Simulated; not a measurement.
Reactions of CH5F3Si2 (`F[SiH2]C[SiH](F)F`).

Isolated molecules relaxed with PBE0-D4/def2-TZVP; ΔE leaves out vibrations. CBS: MP2 limit from def2 TZ/QZ plus the TZ coupled-cluster correction, frozen cores. This one scheme is used for every species. Functionals use def2-TZVPP. Each species was taken in one conformer, which may not be the lowest.

```json
{"reaction": "`F[SiH2]C[SiH](F)F` + `[SiH3]CO[SiH2]Cl` → `F[SiH](F)O[SiH2]Cl` + `F[SiH2]CC[SiH3]`", "CCSD(T)/CBS(def2) (kcal/mol)": "-40.4"}
{"reaction": "`F[SiH2]C[SiH](F)F` + `F[SiH3]` → `F[SiH2][SiH](F)F` + `C[SiH2]F`", "CCSD(T)/CBS(def2) (kcal/mol)": "10.3"}
{"reaction": "`F[SiH2]C[SiH](F)F` + `BNB` → `BN[SiH](F)F` + `BC[SiH2]F`", "CCSD(T)/CBS(def2) (kcal/mol)": "?"}
{"reaction": "`F[SiH2]C[SiH](F)F` + `BCBF` → `BCB[SiH2]F` + `FC[SiH](F)F`", "CCSD(T)/CBS(def2) (kcal/mol)": "74.1"}
{"reaction": "`F[SiH2]C[SiH](F)F` + `OC[SiH2]F` → `F[SiH2]C[SiH2]F` + `OC[SiH](F)F`", "CCSD(T)/CBS(def2) (kcal/mol)": "1.4"}
{"reaction": "`F[SiH2]C[SiH](F)F` + `C[SiH3]` → `F[SiH2]C[SiH3]` + `C[SiH](F)F`", "CCSD(T)/CBS(def2) (kcal/mol)": "?"}
{"reaction": "`F[SiH2]C[SiH](F)F` → `C[SiH](F)[SiH](F)F`", "CCSD(T)/CBS(def2) (kcal/mol)": "10.1"}
{"reaction": "`F[SiH2]C[SiH](F)F` + `C#CO` → `C#CO[SiH2]F` + `C[SiH](F)F`", "CCSD(T)/CBS(def2) (kcal/mol)": "?"}
{"reaction": "`F[SiH2]C[SiH](F)F` + ethylene → `C=C[SiH](F)F` + `C[SiH2]F`", "CCSD(T)/CBS(def2) (kcal/mol)": "1.4"}
{"reaction": "`F[SiH2]C[SiH](F)F` + silanol → `F[SiH](F)O[SiH3]` + `C[SiH2]F`", "CCSD(T)/CBS(def2) (kcal/mol)": "-30.4"}
```

Task: Fill in the missing values. (Best estimate.)

Result: Computed: `F[SiH2]C[SiH](F)F` + `BNB` → `BN[SiH](F)F` + `BC[SiH2]F`: +8.9 kcal/mol; `F[SiH2]C[SiH](F)F` + `C[SiH3]` → `F[SiH2]C[SiH3]` + `C[SiH](F)F`: -0.5 kcal/mol; `F[SiH2]C[SiH](F)F` + `C#CO` → `C#CO[SiH2]F` + `C[SiH](F)F`: -23.1 kcal/mol.

Largest T1 diagnostic: 0.013, for `C#CO`.

Wall times of runs on species here (5 to 14 atoms): PBE0-D4/def2-TZVPP single point (26 runs), 0.45 to 11 s each on 2 to 4 threads; PBE0-D4/def2-TZVP relaxation (26 runs), 2.8 s to 3.7 min each on 2 to 4 threads; CCSD(T)/def2-TZVPP single point (26 runs), 1.4 s to 5.1 min each on 2 to 4 threads, plus one NVIDIA H100 GPU for 2 of the runs; PBE0-D4/def2-TZVP vibrational analysis (23 runs), 7.5 s to 4.3 min each on 2 to 4 threads. They ran on various AMD EPYC, Arm Neoverse and Intel Xeon processors (where recorded). Some hosts and some GPUs were shared with other jobs. The program was a development build.
